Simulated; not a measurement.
The numbers below are computed, except where a source is named.
Eu I, 63 electrons, occupied as [Xe] 4f7 6s2. Level of theory: Dirac Kohn-Sham, PBE, spin-unpolarised, spherical densities, finite nucleus; open shells fill j = l - 1/2 first; Fermi nuclear charge, rms radius 5.1115 fm (a radial shooting solver on a logarithmic mesh with Libxc functionals).

Unscreened Slater integrals over Kohn-Sham orbitals (eV). Large and small components are both included. Empty in this configuration: 5d3/2.

integral,value
"F0(4f7/2,4f7/2)",26.278
"F2(4f7/2,4f7/2)",11.967
"F4(4f7/2,4f7/2)",7.4147
"F6(4f7/2,4f7/2)",5.3092
"F0(4f7/2,4f5/2)",26.529
"F2(4f7/2,4f5/2)",12.101
"F4(4f7/2,4f5/2)",7.5011
"G2(4f7/2,4f5/2)",12.077
"G4(4f7/2,4f5/2)",7.4872
"G6(4f7/2,4f5/2)",5.3621
"F0(4f7/2,6s1/2)",7.4909
"G3(4f7/2,6s1/2)",0.29246
"F0(4f7/2,5p3/2)",17.383
"F2(4f7/2,5p3/2)",6.1434
"G2(4f7/2,5p3/2)",3.5439
"G4(4f7/2,5p3/2)",2.6454
"F0(4f7/2,5d3/2)",10.364
"F2(4f7/2,5d3/2)",2.3265
"G3(4f7/2,5d3/2)",0.98683
"G5(4f7/2,5d3/2)",0.71774
"F0(4f5/2,4f5/2)",26.785
"F2(4f5/2,4f5/2)",12.239
"F4(4f5/2,4f5/2)",7.5903
"F0(4f5/2,6s1/2)",7.5010
"G3(4f5/2,6s1/2)",0.27845
"F0(4f5/2,5p3/2)",17.468
"F2(4f5/2,5p3/2)",6.1134
"G2(4f5/2,5p3/2)",3.4719
"G4(4f5/2,5p3/2)",2.6017
"F0(4f5/2,5d3/2)",10.389
"F2(4f5/2,5d3/2)",2.2898
"G1(4f5/2,5d3/2)",1.3384
"G3(4f5/2,5d3/2)",0.95058
"F0(6s1/2,6s1/2)",5.7529
"F0(6s1/2,5p3/2)",7.2319
"G1(6s1/2,5p3/2)",0.52454
"F0(6s1/2,5d3/2)",6.3509
"G2(6s1/2,5d3/2)",2.3077
"F0(5p3/2,5p3/2)",14.751
"F2(5p3/2,5p3/2)",7.9053
"F0(5p3/2,5d3/2)",9.7385
"F2(5p3/2,5d3/2)",4.0529
"G1(5p3/2,5d3/2)",4.4862
"G3(5p3/2,5d3/2)",2.7086
"F0(5d3/2,5d3/2)",7.6311
"F2(5d3/2,5d3/2)",3.6082

The calculation behind this took 0.24 s on one thread of Arm Neoverse N1. The host was shared with other jobs, which can slow a run.
